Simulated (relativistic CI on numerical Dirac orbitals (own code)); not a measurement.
**Sensitivity of the levels of Cn42+ to α and to the nuclear radius**

Calculated at this level of theory: Dirac-Coulomb-Breit CI, KLI orbitals optimised for each configuration, derivatives by finite differences, unscaled Slater integrals, QED left out (own radial code, finite nucleus).

CI space (outside the closed core [Kr] 4d10 4f14 5s2): 5p6 5d2, 5p6 5d 5f, 5p5 5d3, 5p6 5f2, 5p4 5d4, 5p6 5d 6s, 5p6 5f 6s, 5p6 5d 6p. Levels of other configurations are missing.

With x = (α/α₀)² − 1 an excitation energy changes as ω = ω₀ + qx; K = 2q/ω₀ is the relative enhancement. Terms are leading LS components, so labels can repeat. The field-shift factor is F = δν/δ⟨r²⟩ for the transition from the lowest level.

Lowest level 5p6 5d2 3F_2.

| Level | ω₀ (cm⁻¹) | q (cm⁻¹) | K | F (GHz/fm²) |
| --- | --- | --- | --- | --- |
| 5p6 5d2 3P_0 | 57674 | 6203 | 0.215 | 0.783 |
| 5p6 5d2 3F_3 | 324353 | 341100 | 2.1 | 122 |
| 5p6 5d2 3P_2 | 349944 | 341400 | 1.95 | 124 |
| 5p6 5d2 3P_1 | 359564 | 342800 | 1.91 | 124 |
| 5p6 5d2 1G_4 | 364400 | 342100 | 1.88 | 127 |
| 5p6 5d2 3F_4 | 670615 | 681700 | 2.03 | 246 |
| 5p6 5d2 1D_2 | 689133 | 683200 | 1.98 | 252 |
| 5p6 5d2 1S_0 | 743982 | 682300 | 1.83 | 254 |
| 5p5 5d3 3D°_2 | 1356500 | 94660 | 0.14 | 277 |
| 5p5 5d3 5D°_1 | 1374342 | 104000 | 0.151 | 281 |
| 5p5 5d3 3P°_0 | 1379848 | 93480 | 0.135 | 278 |
| 5p5 5d3 3F°_3 | 1392997 | 93230 | 0.134 | 279 |
| 5p5 5d3 5F°_3 | 1646826 | 429700 | 0.522 | 404 |

At this charge energies of transitions that change n are usually good to better than 1 %, and those within a shell (Δn = 0) to a few per cent.
